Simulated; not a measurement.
Atomisation energy: 7 cases among silicon compounds with O, N or halogens, in kcal/mol, species as SMILES. Conventions: no spin-orbit coupling; valence correlation only; six Cartesian d functions in 6-31G* and its kin unless marked 5d; UHF or UKS for open shells; 6-311+G** with 5d, 6d on Na to Ar; atomisation electronic, to ground-state atoms; dispersion terms only where a functional's name holds one; non-relativistic. CBS(X,Y): correlation extrapolated as X^-3; Hartree-Fock from the larger set. First-principles rows: single points at B3LYP-D3(BJ) geometries.

Coupled cluster is a level with limits of its own, used here on species with T1 under 0.025 (0.045 for open shells) and stable references: (a) CCSD(T)/CBS(aug-cc-pV(T+d)Z,aug-cc-pV(Q+d)Z); (b) CCSD(T)/CBS(cc-pV(T+d)Z,cc-pV(Q+d)Z).

```json
[
 {"species": "[SiH3][Si](Cl)(Cl)Cl", "atoms": "8", "coupled cluster": "587.3 (a)", "difference of B3LYP/6-31G*": "-38.1", "difference of HF/STO-3G": "-12.7", "difference of SVWN5/6-31G*": "53.1", "difference of MP2/6-311+G**": "-50.1", "difference of B3LYP/def2-TZVPD": "-24.5", "difference of wB97M-V/def2-TZVPD": "-2.3"},
 {"species": "[SiH3]O[SiH](Cl)Cl", "atoms": "9", "coupled cluster": "740.9 (a)", "difference of B3LYP/6-31G*": "-43.7", "difference of HF/STO-3G": "-103.8", "difference of SVWN5/6-31G*": "61.4", "difference of MP2/6-311+G**": "-54.9", "difference of B3LYP/def2-TZVPD": "-24.9", "difference of wB97M-V/def2-TZVPD": "-4.7"},
 {"species": "N[Si](O)(O)O", "atoms": "10", "coupled cluster": "958.6 (a)", "difference of B3LYP/6-31G*": "-55.0", "difference of HF/STO-3G": "-383.5", "difference of SVWN5/6-31G*": "105.6", "difference of MP2/6-311+G**": "-60.6", "difference of B3LYP/def2-TZVPD": "-21.2", "difference of wB97M-V/def2-TZVPD": "-6.0"},
 {"species": "N[Si](O)(N)N", "atoms": "12", "coupled cluster": "1066.4 (a)", "difference of B3LYP/6-31G*": "-47.3", "difference of HF/STO-3G": "-365.6", "difference of SVWN5/6-31G*": "118.5", "difference of MP2/6-311+G**": "-75.7", "difference of B3LYP/def2-TZVPD": "-11.8", "difference of wB97M-V/def2-TZVPD": "0.5"},
 {"species": "C1C(Cl)(C[SiH2]1)Cl", "atoms": "12", "coupled cluster": "1035.1 (b)", "difference of B3LYP/6-31G*": "-24.3", "difference of HF/STO-3G": "-69.9", "difference of SVWN5/6-31G*": "155.0", "difference of MP2/6-311+G**": "-43.5", "difference of B3LYP/def2-TZVPD": "-21.6", "difference of wB97M-V/def2-TZVPD": "3.8"},
 {"species": "C[SiH2]O[SiH](Cl)Cl [dichloro(methylsilyloxy)silane]", "atoms": "12", "coupled cluster": "1046.8 (b)", "difference of B3LYP/6-31G*": "-45.7", "difference of HF/STO-3G": "-115.8", "difference of SVWN5/6-31G*": "103.0", "difference of MP2/6-311+G**": "-67.3", "difference of B3LYP/def2-TZVPD": "-27.7", "difference of wB97M-V/def2-TZVPD": "-3.1"},
 {"species": "CC(C[SiH2]C)=O [1-methylsilylpropan-2-one]", "atoms": "16", "coupled cluster": "1493.1 (b)", "difference of B3LYP/6-31G*": "-13.6", "difference of HF/STO-3G": "-125.9", "difference of SVWN5/6-31G*": "203.9", "difference of MP2/6-311+G**": "-65.1", "difference of B3LYP/def2-TZVPD": "-12.5", "difference of wB97M-V/def2-TZVPD": "3.2"}
]
```

| level | cases | mean signed difference | mean absolute difference | median absolute difference | largest absolute difference |
|---|---|---|---|---|---|
| B3LYP/6-31G* | 7 | -38.24 | 38.24 | 43.70 | 55.0 |
| HF/STO-3G | 7 | -168.17 | 168.17 | 115.80 | 383.5 |
| SVWN5/6-31G* | 7 | 114.36 | 114.36 | 105.60 | 203.9 |
| MP2/6-311+G** | 7 | -59.60 | 59.60 | 60.60 | 75.7 |
| B3LYP/def2-TZVPD | 7 | -20.60 | 20.60 | 21.60 | 27.7 |
| wB97M-V/def2-TZVPD | 7 | -1.23 | 3.37 | 3.20 | 6.0 |

B3LYP/6-31G* lies above in 0 of 7 cases and within 2 kcal/mol in 0; mean signed difference -38.24 kcal/mol, mean absolute 38.24 kcal/mol (45.60 over the 3 cases of up to 10 atoms, 32.73 over the larger). These figures hold for the species listed.

How the rows were picked: cases drawn at random among the computed members of the class with clean coupled-cluster diagnostics. The batch they came from held 45 cases of this property in the class: 0 with a tabulated value, 44 with clean coupled cluster alone, 1 with neither, which enter no statistics. The levels are drawn from those run on every case listed, the commonest habits more often. No case is left out for the size of its miss. Left out are saddle points of the reference geometry, anions that the best level run finds unbound, excited spin states, species near biochemistry, 298 K rows of species without real B3LYP wavenumbers, cases with under five habitual levels, runs that failed or that the program found above a lower state of the same kind, table entries that another table contradicts, and a share of species set aside by lot.
